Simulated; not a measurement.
Isoelectronic series with 75 electrons, all held in the configuration [Xe] 4f14 5d5 6s2, which need not be the ground one along the series. All-electron calculation, scalar-relativistic Kohn-Sham, PBE, spin-polarised, spherical densities, finite nucleus; open shells are filled with parallel spins first (spin-orbit coupling, left out, can overturn this in heavy ions); Fermi nuclear charge, rms radius of each element as measured or else 0.836 A^(1/3) + 0.57 fm. Program: a radial shooting solver on a logarithmic mesh with Libxc functionals. Total energies (hartree) and orbital eigenvalues (hartree) (* marks an orbital that is empty in some or all of the ions):

ion    E (hartree)  5d down*   6s down     5d up     6s up
Re     -16689.5699  -0.12576  -0.17662  -0.23531  -0.24102
Os+    -17250.4721  -0.51740  -0.47665  -0.64177  -0.54690
Ir2+   -17822.9659  -0.99638  -0.83832  -1.13280  -0.91330
Pt3+   -18407.0366  -1.54717  -1.25223  -1.69416  -1.33132
Au4+   -19002.8170  -2.16143  -1.71332  -2.31804  -1.79618
Hg5+   -19610.3632  -2.83404  -2.21847  -2.99962  -2.30489
Tl6+   -20229.8244  -3.56156  -2.76563  -3.73565  -2.85549
Pb7+   -20861.2672  -4.34158  -3.35338  -4.52380  -3.44658
Bi8+   -21504.8395  -5.17230  -3.98069  -5.36236  -4.07719
Po9+   -22160.6134  -6.05233  -4.64681  -6.25001  -4.74659
At10+  -22828.9030  -6.98057  -5.35123  -7.18568  -5.45427
Rn11+  -23509.2914  -7.95621  -6.09343  -8.16858  -6.19972

5d down drops below 6s down between Re and Os+. 5d up drops below 6s up between Re and Os+.

Timing: 12 timed runs behind this needed 0.29 to 0.31 s of wall time each (median 0.3 s), on one thread (processor not recorded).
